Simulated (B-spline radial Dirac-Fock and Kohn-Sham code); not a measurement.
## Form factor and incoherent scattering function of Th¹³⁺

System: Th¹³⁺, configuration [Xe] 4f14 5d9.

Input file task.json (cfg lists n, l and occupation; rrms is the nuclear radius in fm):

```json
{"items": [{
  "Z": 90,
  "q": 13,
  "cfg": [[1, 0, 2], [2, 0, 2], [2, 1, 6], [3, 0, 2], [3, 1, 6], [3, 2, 10], [4, 0, 2], [4, 1, 6], [4, 2, 10], [4, 3, 14], [5, 0, 2], [5, 1, 6], [5, 2, 9]],
  "A": 232,
  "rrms": 5.7848,
  "do": ["scatter"],
  "s": [0.0, 0.05, 0.1, 0.15, 0.2, 0.25, 0.3, 0.35, 0.4, 0.45, 0.5, 0.6, 0.7, 0.8, 0.9, 1.0, 1.1, 1.2, 1.4, 1.6, 1.8, 2.0, 2.5, 3.0, 3.5, 4.0, 5.0, 6.0],
  "pz": [0, 0.1, 0.2, 0.3, 0.4, 0.5, 0.6, 0.8, 1.0, 1.2, 1.4, 1.6, 1.8, 2.0, 2.5, 3.0, 4.0, 5.0, 7.0, 10.0, 15.0, 20.0, 30.0, 40.0, 60.0, 100.0],
  "hv_scatter": [1000, 8047.8, 10000, 17479.3, 50000, 100000, 500000, 1000000]
}]}
```

Launch: `python xray_run.py task.json out`

Method: relativistic Hartree-Fock (Dirac-Fock) wave functions, averaged over the configuration. Computed with a radial B-spline solver. f₀ is the Fourier transform of the spherical electron density, S the Waller-Hartree incoherent function, and s = sin θ/λ. The electron scattering factor follows from the Mott-Bethe formula f_e = 0.023934 Å⁻¹·(Z − f₀)/s².

```
s (Å⁻¹)      f₀       S  f_e (Å)
      0  77.000   0.000        –
   0.05  76.663   0.288  127.684
    0.1  75.671   1.118   34.295
   0.15  74.079   2.398   16.936
    0.2  71.971   3.999   10.787
   0.25  69.455   5.793    7.868
    0.3  66.645   7.670    6.211
   0.35  63.660   9.556    5.146
    0.4  60.605  11.412    4.397
   0.45  57.573  13.226    3.833
    0.5  54.636  15.000    3.386
    0.6  49.234  18.451    2.710
    0.7  44.586  21.769    2.218
    0.8  40.660  24.894    1.845
    0.9  37.320  27.758    1.557
      1  34.411  30.331    1.330
    1.1  31.810  32.624    1.151
    1.2  29.439  34.681    1.007
    1.4  25.266  38.295    0.790
    1.6  21.829  41.488    0.637
    1.8  19.137  44.402    0.523
      2  17.119  47.092    0.436
    2.5  14.015  52.903    0.291
      3  11.981  57.344    0.207
    3.5  10.119  60.585    0.156
      4   8.434  63.013    0.122
      5   6.111  66.501    0.080
      6   4.980  68.926    0.057
```

f₀ starts at the number of electrons, 77, and has fallen to half at s ≈ 0.86 Å⁻¹. The sum of ⟨r²⟩ over the electrons is 18.38 bohr². For an ion f_e diverges as s goes to zero, because of the net charge.
